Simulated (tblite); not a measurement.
A geometry optimisation, step by step.

Species: C4H13BGeO3.
Numbering: `[CH3:1][O:2][C:3]([CH3:4])([BH:5][O:6][GeH3:7])[O:8][CH3:9]` (hydrogens: H10, H11, H12 on C1; H13, H14, H15 on C4; H16 on B5; H17, H18, H19 on Ge7; H20, H21, H22 on C9)

Computed with GFN2-xTB (tblite), gas phase: L-BFGS steps from a force-field or distance-geometry start until the largest atomic force falls under 0.01 eV/Å. 7 of its 174 geometries are shown.

Step 0: E = -831.8705 eV, largest atomic force 2.937 eV/Å
```
atom  x, y, z in Å  |  force x, y, z in eV/Å
C1     -1.312    1.312   -1.468   -0.836   0.474  -0.354
O2     -1.461   -0.047   -1.126    0.381   0.249   0.643
C3     -0.441   -0.498   -0.203    0.498   0.039  -0.158
C4     -0.849   -1.887    0.306   -0.504  -0.926   0.632
B5      0.953   -0.688   -0.975    2.112  -1.284   0.791
O6      2.135   -1.169   -0.276   -1.808   1.995  -1.174
Ge7     3.103    0.299    0.097    0.013   0.230   0.544
O8     -0.230    0.434    0.865   -0.725  -0.369  -0.426
C9     -1.347    0.543    1.724   -0.304   0.598   0.799
H10    -0.287    1.585   -1.752   -0.070  -0.176   0.217
H11    -1.670    1.971   -0.644    0.377  -0.254  -0.347
H12    -1.973    1.514   -2.341    0.361  -0.337   0.486
H13    -0.152   -2.232    1.118   -0.529   0.439  -0.890
H14    -0.844   -2.642   -0.513    0.097   0.707   0.535
H15    -1.880   -1.875    0.734    0.706   0.056  -0.394
H16     0.994   -0.558   -2.145    0.047  -0.066   0.181
H17     4.495   -0.131    0.635   -0.592  -0.163  -0.291
H18     2.394    1.133    1.193    0.224  -0.367  -0.473
H19     3.300    1.155   -1.172   -0.080  -0.304   0.298
H20    -2.321    0.521    1.193    0.560  -0.135   0.098
H21    -1.293    1.528    2.253    0.167  -0.632  -0.438
H22    -1.323   -0.249    2.496   -0.095   0.225  -0.280
```

Step 29: E = -832.8918 eV, largest atomic force 0.157 eV/Å
```
atom  x, y, z in Å  |  force x, y, z in eV/Å
C1     -1.329    1.257   -1.507   -0.007  -0.100   0.030
O2     -1.556   -0.012   -0.934   -0.077  -0.091  -0.003
C3     -0.459   -0.558   -0.204    0.005   0.018  -0.101
C4     -0.922   -1.956    0.254    0.003   0.124  -0.006
B5      0.854   -0.719   -1.150    0.000  -0.036  -0.002
O6      2.043   -0.284   -0.820   -0.020  -0.085  -0.049
Ge7     3.077    0.594    0.272   -0.135   0.041  -0.069
O8     -0.127    0.290    0.887    0.089  -0.023  -0.035
C9     -1.183    0.550    1.791    0.016   0.007   0.008
H10    -0.303    1.352   -1.872    0.020  -0.001   0.005
H11    -1.528    2.051   -0.777    0.050   0.038  -0.062
H12    -2.020    1.345   -2.346   -0.024   0.032   0.050
H13    -0.242   -2.321    1.023   -0.038  -0.022  -0.109
H14    -0.916   -2.625   -0.605    0.031   0.032   0.131
H15    -1.935   -1.917    0.649    0.042   0.055   0.005
H16     0.695   -1.276   -2.181    0.084   0.055   0.063
H17     4.048   -0.451    0.718    0.038  -0.112   0.017
H18     2.441    1.282    1.437   -0.124   0.013  -0.049
H19     3.718    1.523   -0.720   -0.007   0.071   0.106
H20    -2.142    0.570    1.275   -0.065  -0.006  -0.086
H21    -0.998    1.528    2.228    0.069   0.061   0.075
H22    -1.225   -0.203    2.580    0.049  -0.070   0.079
```

Step 58: E = -832.9964 eV, largest atomic force 0.057 eV/Å
```
atom  x, y, z in Å  |  force x, y, z in eV/Å
C1     -1.321    1.228   -1.568    0.013   0.014  -0.030
O2     -1.574   -0.006   -0.939   -0.013   0.033  -0.002
C3     -0.446   -0.565   -0.277   -0.039   0.015   0.027
C4     -0.907   -1.927    0.259    0.005   0.010   0.005
B5      0.844   -0.741   -1.251   -0.008  -0.020   0.052
O6      2.016   -0.274   -0.909    0.009  -0.001   0.015
Ge7     2.833    0.607    0.373    0.017   0.006  -0.016
O8     -0.028    0.286    0.786   -0.043  -0.014   0.007
C9     -0.992    0.541    1.790    0.004   0.004  -0.002
H10    -0.369    1.206   -2.105    0.022  -0.004  -0.039
H11    -1.295    2.053   -0.845    0.017  -0.026   0.015
H12    -2.133    1.395   -2.274   -0.048  -0.022   0.021
H13    -0.165   -2.293    0.965   -0.013  -0.045  -0.005
H14    -1.008   -2.633   -0.559    0.000   0.037  -0.006
H15    -1.870   -1.820    0.753    0.004  -0.045  -0.004
H16     0.713   -1.323   -2.264    0.025   0.007  -0.032
H17     3.766   -0.447    0.896    0.009   0.001  -0.020
H18     2.060    1.250    1.473   -0.016   0.035  -0.002
H19     3.566    1.621   -0.458    0.022  -0.015   0.022
H20    -1.988    0.644    1.349    0.039   0.019   0.020
H21    -0.703    1.478    2.267   -0.023  -0.023   0.008
H22    -1.009   -0.259    2.539    0.016   0.033  -0.033
```

Step 86: E = -833.0302 eV, largest atomic force 0.089 eV/Å
```
atom  x, y, z in Å  |  force x, y, z in eV/Å
C1     -1.344    1.175   -1.640    0.012   0.028  -0.029
O2     -1.574    0.025   -0.864   -0.006   0.004  -0.011
C3     -0.431   -0.560   -0.256   -0.004  -0.011   0.020
C4     -0.908   -1.943    0.210   -0.021  -0.015  -0.004
B5      0.867   -0.703   -1.236   -0.032   0.045   0.029
O6      2.022   -0.195   -0.895   -0.011   0.028   0.051
Ge7     2.799    0.675    0.430   -0.069   0.005  -0.039
O8      0.009    0.242    0.840    0.024   0.004  -0.024
C9     -0.947    0.524    1.845    0.018  -0.038  -0.050
H10    -0.692    0.953   -2.495   -0.025   0.031   0.060
H11    -0.896    1.986   -1.052    0.005  -0.073  -0.011
H12    -2.327    1.486   -1.997    0.064   0.019  -0.001
H13    -0.136   -2.426    0.803   -0.018   0.020  -0.020
H14    -1.134   -2.545   -0.664    0.064  -0.028  -0.005
H15    -1.822   -1.843    0.791    0.019   0.004   0.046
H16     0.775   -1.288   -2.255   -0.031   0.005   0.038
H17     3.566   -0.413    1.115   -0.022  -0.029   0.020
H18     1.994    1.498    1.384    0.015   0.015  -0.055
H19     3.719    1.544   -0.381    0.029   0.000   0.003
H20    -1.918    0.734    1.388    0.005   0.033   0.046
H21    -0.587    1.403    2.382   -0.039  -0.060  -0.053
H22    -1.047   -0.312    2.545    0.023   0.011  -0.011
```

Step 115: E = -833.1576 eV, largest atomic force 0.136 eV/Å
```
atom  x, y, z in Å  |  force x, y, z in eV/Å
C1     -1.285    1.149   -1.648   -0.096   0.065   0.071
O2     -1.546    0.063   -0.788   -0.042  -0.040  -0.052
C3     -0.396   -0.579   -0.254   -0.029   0.041  -0.017
C4     -0.837   -1.980    0.184   -0.037   0.048  -0.030
B5      0.842   -0.648   -1.303    0.047  -0.031  -0.002
O6      1.973   -0.056   -1.020    0.061  -0.021  -0.027
Ge7     2.557    0.773    0.438    0.031   0.040   0.077
O8      0.087    0.192    0.845   -0.023  -0.021   0.039
C9     -0.828    0.445    1.894    0.016  -0.005   0.030
H10    -1.094    0.806   -2.668    0.018  -0.018  -0.031
H11    -0.431    1.743   -1.310    0.031  -0.005   0.059
H12    -2.177    1.777   -1.634   -0.006  -0.040  -0.037
H13    -0.031   -2.478    0.719   -0.018   0.061  -0.036
H14    -1.084   -2.546   -0.709   -0.016  -0.066   0.029
H15    -1.719   -1.919    0.817   -0.017  -0.018  -0.013
H16     0.731   -1.234   -2.316   -0.029   0.006  -0.019
H17     2.598   -0.212    1.558    0.058   0.014   0.015
H18     1.844    2.049    0.745   -0.045   0.051  -0.040
H19     3.942    1.110   -0.052    0.040  -0.045   0.001
H20    -1.801    0.743    1.492    0.052   0.000  -0.023
H21    -0.402    1.258    2.481   -0.020  -0.027  -0.018
H22    -0.953   -0.438    2.528    0.022   0.010   0.020
```

Step 144: E = -833.1936 eV, largest atomic force 0.055 eV/Å
```
atom  x, y, z in Å  |  force x, y, z in eV/Å
C1     -1.293    1.213   -1.561   -0.002  -0.029  -0.009
O2     -1.554    0.031   -0.843   -0.008  -0.008   0.027
C3     -0.405   -0.589   -0.285    0.011  -0.009   0.000
C4     -0.864   -1.975    0.185    0.009   0.000  -0.009
B5      0.853   -0.708   -1.313   -0.021   0.009  -0.002
O6      2.015   -0.190   -1.005   -0.007   0.004  -0.002
Ge7     2.587    0.753    0.391   -0.034  -0.028   0.010
O8      0.078    0.199    0.803    0.020  -0.002  -0.010
C9     -0.822    0.432    1.867    0.000   0.000  -0.009
H10    -0.790    0.995   -2.508    0.004   0.018  -0.012
H11    -0.672    1.905   -0.983    0.029   0.020   0.029
H12    -2.261    1.671   -1.751   -0.033   0.015  -0.041
H13    -0.104   -2.406    0.831   -0.001  -0.020  -0.010
H14    -1.006   -2.612   -0.682    0.003  -0.009   0.005
H15    -1.809   -1.903    0.718    0.009   0.021   0.011
H16     0.715   -1.272   -2.336    0.014  -0.007   0.007
H17     2.557   -0.074    1.634    0.020   0.003   0.000
H18     1.885    2.068    0.473   -0.009   0.023  -0.001
H19     4.008    0.967   -0.063    0.017  -0.004  -0.006
H20    -1.819    0.643    1.477   -0.026  -0.003  -0.001
H21    -0.447    1.300    2.406    0.018   0.017   0.016
H22    -0.862   -0.426    2.544   -0.014  -0.012   0.008
```

Step 173: E = -833.1966 eV, largest atomic force 0.007 eV/Å
```
atom  x, y, z in Å  |  force x, y, z in eV/Å
C1     -1.285    1.215   -1.555   -0.004   0.004   0.003
O2     -1.554    0.031   -0.843    0.000   0.001   0.001
C3     -0.407   -0.594   -0.283    0.000   0.005   0.003
C4     -0.871   -1.978    0.185   -0.001  -0.001  -0.002
B5      0.849   -0.716   -1.312    0.002  -0.005   0.000
O6      2.008   -0.187   -1.010   -0.002  -0.002   0.000
Ge7     2.579    0.760    0.383    0.000   0.001   0.005
O8      0.081    0.190    0.805    0.001   0.004   0.006
C9     -0.817    0.433    1.869   -0.001   0.000   0.004
H10    -0.686    1.013   -2.449    0.001   0.002  -0.003
H11    -0.754    1.945   -0.934   -0.002  -0.002  -0.002
H12    -2.253    1.620   -1.845    0.004   0.001   0.002
H13    -0.090   -2.441    0.782    0.000   0.000   0.000
H14    -1.072   -2.595   -0.685   -0.002  -0.004  -0.004
H15    -1.785   -1.893    0.768    0.001  -0.001  -0.001
H16     0.719   -1.294   -2.328    0.001  -0.006  -0.002
H17     2.574   -0.069    1.625    0.000   0.004  -0.001
H18     1.870    2.072    0.472    0.002   0.001  -0.001
H19     3.997    0.983   -0.082   -0.001   0.001  -0.002
H20    -1.811    0.670    1.480    0.001   0.000   0.000
H21    -0.422    1.286    2.419    0.001   0.000  -0.005
H22    -0.880   -0.430    2.538   -0.001  -0.003   0.000
```

Problem. Summarise the path.

Solution. The energy falls by 1.3261 eV from step 0 to step 173; nine tenths of that is first reached at step 95. It falls at every step. The largest force goes from 2.937 to 0.007 eV/Å. Among the bonds B5–O6 changes most, from 1.455 to 1.309 Å; the atoms move by 0.838 Å rms after alignment.

The cost below is that of the whole relaxation. On one thread of an Arm Neoverse V2, shared host with 32 logical CPUs at a one-minute load of 26, this took 1.3 s of wall time.
